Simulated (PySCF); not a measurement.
A survey of $^{19}$F NMR shifts

[PySCF: GFN2-xTB structure; NMR shieldings at PBE0/pcSseg-1/GIAO; single conformer; no solvent model; one averaged value for each set of equivalent atoms; non-relativistic Hamiltonian]

Shieldings were converted by a linear fit to measured shifts: $^{19}$F: δ = 146.13 − 0.903σ +14.6 on sp3 carbon (rms 6.0 ppm, 223 shifts, 7.0 ppm with the 5 outliers that the fit left out vs CFCl3, solution or neat liquid). Occasional misses reach two or three times the rms, and more in compound classes unlike the fitted ones.

Problem. Give the $^{19}$F shifts of `FC(F)=C(F)[P@]1(=S)C=CCC1`, `FC=C(F)F`, `C=C=CC(F)(F)C(F)(F)F`, `C#CC[P@@](=S)(C=C)C(F)(F)F`.

Solution. 
| compound | environment | δ (ppm) |
| --- | --- | --- |
| [F:1][C:2]([F:3])=[C:4]([F:5])[P@:6]1(=[S:7])[CH:8]=[CH:9][CH2:10][CH2:11]1 | F1: vinylic fluorine | -89.0 |
| [F:1][C:2]([F:3])=[C:4]([F:5])[P@:6]1(=[S:7])[CH:8]=[CH:9][CH2:10][CH2:11]1 | F3: vinylic fluorine | -109.7 |
| [F:1][C:2]([F:3])=[C:4]([F:5])[P@:6]1(=[S:7])[CH:8]=[CH:9][CH2:10][CH2:11]1 | F5: vinylic fluorine | -190.9 |
| [F:1][CH:2]=[C:3]([F:4])[F:5] | F4: vinylic fluorine | -97.9 |
| [F:1][CH:2]=[C:3]([F:4])[F:5] | F5: vinylic fluorine | -123.6 |
| [F:1][CH:2]=[C:3]([F:4])[F:5] | F1: vinylic fluorine | -206.7 |
| [CH2:1]=[C:2]=[CH:3][C:4]([F:5])([F:6])[C:7]([F:8])([F:9])[F:10] | F8/9/10: fluorine of a CF3 group (×3) | -82.7 |
| [CH2:1]=[C:2]=[CH:3][C:4]([F:5])([F:6])[C:7]([F:8])([F:9])[F:10] | F5/6: fluorine of a CF2 group (×2) | -112.3 |
| C#CC[P@@](=S)(C=C)C(F)(F)F | fluorine of a CF3 group (×3) | -73.3 |

Problem. Match the shifts -59.4, -74.6, -154.8 ppm to `CCP(=S)(CC)C(F)(F)F`, `Cc1pc(C(F)(F)F)c(C)s1`, `CC(F)=C1C=C1`.

Solution. -59.4: Cc1pc(C(F)(F)F)c(C)s1 (fluorine of a CF3 group); -74.6: CCP(=S)(CC)C(F)(F)F (fluorine of a CF3 group); -154.8: CC(F)=C1C=C1 (vinylic fluorine).

Cost: 7 timed runs behind this (PBE0/pcSseg-1 NMR shielding; inputs of 6 to 20 atoms) needed 4.4 s to 2.2 min of wall time each (median 38 s), on one thread of Arm Neoverse V1 (where recorded). Some hosts were shared with other jobs, which can slow a run.
